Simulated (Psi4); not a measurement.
Li (SMILES [Li-]), charge -1, singlet (a gas-phase anion, which may not be bound at this level).

Psi4 was given this input:
```
memory 2 GB

molecule {
-1 1
Li    0.00000000    0.00000000    0.00000000
}

set {
  basis 6-31g*
}

energy('revpbe')
print_variables()
```

Q: What number of basis functions does REVPBE/6-31G* (Psi4) give?

A: 15

Q: Estimate the total energy that REVPBE/6-31G* returns for this input.

A: -7.4907 Eh

A gas-phase anion may not be bound at this level; its values then depend on the basis.
